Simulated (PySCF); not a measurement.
**At⁺ (astatine, charge +1): LDA calculation**

Configuration: [Xe] 4f14 5d10 6s2 6p4, high-spin 3P determinant. All numbers are calculated (PySCF 2.14, a scalar-relativistic core potential, in aug-cc-pVDZ-PP with ECP60MDF (5s4p3d, 32 functions)).

* Total energy: -261.7678 hartree
* One-electron energy: -446.5213 hartree
* Hartree (Coulomb) energy: 203.5960 hartree
* Exchange-correlation energy: -18.8426 hartree
* ⟨S²⟩: 2.0006
* ⟨L²⟩: 2.004
* Sum of ⟨r⟩: 32.29 bohr
* Sum of ⟨r²⟩: 57.69 bohr²
* Traceless quadrupole moment −½Σ⟨3z² − r²⟩ along its main axis: -2.82 e·bohr²
* Time after the integrals: 0.2 s of wall time on 1 thread of Intel(R) Xeon(R) Platinum 8375C CPU @ 2.90GHz (shared host)

| shell | electrons | mean orbital energy (eV) | spread (eV) | rms radius, mean of both spins (bohr) |
| --- | --- | --- | --- | --- |
| 5s α | 1 | -194.49 | 0 | 0.847 |
| 5s β | 1 | -194.28 | 0 | 0.847 |
| 5p α | 3 | -126.35 | 0.695 | 0.959 |
| 5p β | 3 | -126.15 | 0.567 | 0.959 |
| 5d α | 5 | -48.406 | 0.803 | 1.21 |
| 5d β | 5 | -48.088 | 0.617 | 1.21 |
| 6s α | 1 | -28.567 | 0 | 2.04 |
| 6s β | 1 | -27.486 | 0 | 2.04 |
| 6p α | 3 | -15.238 | 1.078 | 2.64 |
| 6p β | 1 | -13.875 | 0 | 2.64 |

Energies and moments cover only the electrons outside the core potential. Spin-orbit coupling is strong in this species (close to jj coupling), so the high-spin LS determinant is a model state, not a physical level.
